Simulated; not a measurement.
closo-1,5-C2B3 (C₂H₅B₃). The state is a singlet with charge 0. Geometry r2SCAN-D4/def2-SVP, basis def2-TZVP.

```
run  HOMO (eV)  LUMO (eV)
  A      -7.51      -1.46
  B      -7.72      -1.12
  C     -10.05       0.57
  D      -8.71      -0.51
  E     -11.07       1.61
  F      -7.32      -1.29
```

Question: The runs used BLYP, CAM-B3LYP, PBE, PBE0, r2SCAN, ωB97X-V. Estimate which is which.

Answer: A PBE (0 % exact exchange); B r2SCAN (0 % exact exchange); C CAM-B3LYP (range-separated); D PBE0 (25 % exact exchange); E ωB97X-V (range-separated); F BLYP (0 % exact exchange). Exact exchange lowers occupied and raises empty levels; among semilocal functionals meta-GGAs tend to open the gap a little, and such runs are hard to tell apart. The gap grows from 6.02 eV (BLYP) to 12.68 eV (ωB97X-V).

Timing: 6 timed runs behind this (inputs of 10 atoms) took 2.5 to 8.5 s of wall time each (median 3.3 s), on 2 threads of Arm Neoverse V1. The hosts were shared, so the times are rough. The program was a development build.
